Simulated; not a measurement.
CH4Si, SMILES `C[SiH]` (charge 0, multiplicity 1).

Cartesian coordinates (Å):
SMILES: C[SiH]
```xyz
6

C     -0.5234    -0.0780    -0.0423
Si     1.2502    -0.7292    -0.2556
H     -1.2895    -0.7940    -0.3395
H     -0.6548     0.8437    -0.6222
H     -0.6905     0.2056     1.0042
H      1.9079     0.5519     0.2554
```
Charge 0, multiplicity 1.

Frozen-core energies in cc-pVDZ from the program at a geometry from B3LYP-D3(BJ)/def2-TZVP; the HF reference has <S^2> = 0.00 and the T1 diagnostic is 0.012.

```json
[
 {"level": "HF", "energy (Ha)": "-329.06616"},
 {"level": "MP2", "energy (Ha)": "-329.29855"},
 {"level": "CCSD", "energy (Ha)": "-329.33819"},
 {"level": "CCSD(T)", "energy (Ha)": "-329.34539"}
]
```

Problem. Estimate the energies of CCSDT and CCSDT(Q), and give each level's difference from CCSDT(Q).

Solution. 
| level | energy (Ha) | difference from CCSDT(Q) (mHa) |
|---|---|---|
| MP2 | -329.29855 | 48.15 |
| CCSD | -329.33819 | 8.50 |
| CCSD(T) | -329.34539 | 1.30 |
| CCSDT | -329.34628 | 0.41 |
| CCSDT(Q) | -329.34669 | 0.00 |
